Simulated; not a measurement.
Ds108+, 2 electrons, occupied as [He].

Method: scalar-relativistic Kohn-Sham, PBE, spin-unpolarised, spherical densities, finite nucleus; Fermi nuclear charge, rms radius 6.05 fm (estimated from 0.836 A^(1/3) + 0.57 fm); computed with a radial shooting solver on a logarithmic mesh with Libxc functionals.

Energy parts (eV):
part                       energy
total                  -407210.33
kinetic                 660770.77
electron-nucleus      -1070540.02
Hartree                   5272.73
exchange-correlation     -2713.81

Orbitals (lengths in bohr, moments of r in powers of bohr; r(max) is where P^2 peaks; r(90%) holds 90 % of the orbital's charge):
1s: occ. 2; eigenvalue (eV) -201325.9; r(90%) 0.0192; <r> 0.01011; r(max) 0.005521; <r^4> 6.831e-08
2s: occ. 0; eigenvalue (eV) -52641.04; r(90%) 0.0649; <r> 0.04117; r(max) 0.03472; <r^4> 7.351e-06
2p: occ. 0; eigenvalue (eV) -43830.13; r(90%) 0.0661; <r> 0.04040; r(max) 0.03138; <r^4> 7.928e-06

The highest occupied level is 1s at -201326 eV. The electron density at the nucleus is 2.737e+07 e/bohr^3 (large components only). The density falls to 0.001 e/bohr^3 at r = 0.09 bohr. Summed over all electrons, <r^2> = 0.0002970 bohr^2, which gives a Langevin (diamagnetic) susceptibility term of -0.000235 x 10^-6 cm^3/mol.

The run behind this needed 0.04 s (wall time) on one thread (processor not recorded).
